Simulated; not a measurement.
Reactions of C$_{2}$H$_{7}$GaSi, SMILES `[SiH3][Ga]1[CH2][CH2]1`.

Gas-phase electronic energies from the program, PBE0-D4/def2-TZVP geometries. CBS: MP2 limit from def2 TZ/QZ plus the TZ coupled-cluster correction, frozen cores. This one scheme is used for every species. Double bonds are as drawn, so ΔE can hold a change between cis and trans. DFT in def2-TZVPP. def2 core potentials past Kr. For Ga, Sb outer-core shells are correlated without core-valence functions, which leaves a few kJ/mol of doubt a bond. Scalar relativity is left out up to krypton. Each species was taken in one conformer, which may not be the lowest.

```tsv
reaction	ωB97X-V (kJ/mol)	CCSD(T)/CBS(def2) (kJ/mol)
`[SiH3][Ga]1[CH2][CH2]1` + `BN[SiH2]Cl` → `BN([SiH3])[SiH2]Cl` + `[CH2]1[CH2][GaH]1`	13	34
`[SiH3][Ga]1[CH2][CH2]1` + `OBCl` → `[SiH3]OBCl` + `[CH2]1[CH2][GaH]1`	-31	-9
`[SiH3][Ga]1[CH2][CH2]1` + `N=CS` → `[SiH3]/N=C\S` + `[CH2]1[CH2][GaH]1`	17	39
`[SiH3][Ga]1[CH2][CH2]1` + `[OH][SbH2]` → `[SiH3][O][SbH2]` + `[CH2]1[CH2][GaH]1`	-46	-23
`[SiH3][Ga]1[CH2][CH2]1` + `C=NC=O` → `O=C/N=C\[SiH3]` + `[CH2]1[CH2][GaH]1`	63	87
`[SiH3][Ga]1[CH2][CH2]1` + `[NH2][Al]([NH2])[OH]` → `[NH2][Al]([NH2])[O][SiH3]` + `[CH2]1[CH2][GaH]1`	-62	-37
```

Largest T1 diagnostic: 0.017, for `O=C/N=C\[SiH3]`.

Wall times of runs on species here (5 to 12 atoms): PBE0-D4/def2-TZVPP single point (14 runs), 0.95 to 4.2 s each; PBE0-D4/def2-TZVP vibrational analysis (12 runs), 27 s to 3.2 min each. They ran on 2 to 4 threads of various AMD EPYC and Arm Neoverse processors (where recorded). Some hosts were shared, so the times are rough. The program was a development build.
